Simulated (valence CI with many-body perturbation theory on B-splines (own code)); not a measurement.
# Th LXXXIV: key properties

Computed by configuration interaction combined with many-body perturbation theory (CI+MBPT): five valence electrons over a frozen Dirac-Fock core [He], radial functions for each j: 9 s, 9 p, 8 d, 6 f, 3 g, 1 h, with the one-electron correlation potential Σ1, the two-electron term Σ2, the three-electron term Σ3, Breit, model QED; selected CI, second order for the rest (own B-spline code, finite nucleus).

No measured spectrum was set against this ion. As an estimate, large intervals hold to a few tenths of a per cent, small ones and those within an open d or f shell to about a per cent. Among the levels kept, up to 1300 cm⁻¹ of a level comes from second order outside the variational space, and about a tenth of that is noise between levels of different J, which matters for small intervals.

Levels are named by their leading jj configuration (3d3/2^4 stands for four electrons in 3d with j = 3/2), which in mixed levels can hold well under half, so a name can repeat and another be missing.

Rates and lifetimes use the calculated energies. Strong lines usually hold to 10 to 20 %, long lifetimes can be off by a factor of two.

(1) What is the ground level?

(2) Where does the other parity begin?

(3) Name the longest-lived excited levels whose lifetime is computed, and their main decay.

(4) How well does LS coupling describe the low levels?

(5) What is the ionisation energy?

Answers

(1) (2s^2 2p1/2^2 2p3/2) J=3/2, composition 49 % 2s2 2p3 2P° + 28 % 2s2 2p3 2D° + 23 % 2s2 2p3 4S°, g = 1.287.

(2) At (2s 2p1/2^2 2p3/2^2) J=5/2, 32402 × 10³ cm⁻¹.

(3) (2s^2 2p1/2 2p3/2^2) J=5/2 at 28703 × 10³ cm⁻¹ lives 14.4 ps, mostly by M1 to (2s^2 2p1/2^2 2p3/2) J=3/2; (2s^2 2p1/2 2p3/2^2) J=1/2 at 29307 × 10³ cm⁻¹ lives 4.80 ps, mostly by M1 to (2s^2 2p1/2^2 2p3/2) J=3/2; (2s^2 2p1/2 2p3/2^2) J=3/2 at 28530 × 10³ cm⁻¹ lives 2.57 ps, mostly by M1 to (2s^2 2p1/2^2 2p3/2) J=3/2.

(4) Among the lowest 20 levels the leading LS term, summed over configurations, holds 64 % on average. For single configurations the figures are 64 % in LS and 100 % in jj coupling. Terms mix most in the J = 3/2 level at 114140 × 10³ cm⁻¹, where the leading one holds 36 %.

(5) 25360 eV; NIST lists 25360 ± 190 eV (theoretical).

Timing: the calculation behind this took 2.7 min of wall time on one thread of Arm Neoverse V1. The host was shared, so the time is rough.
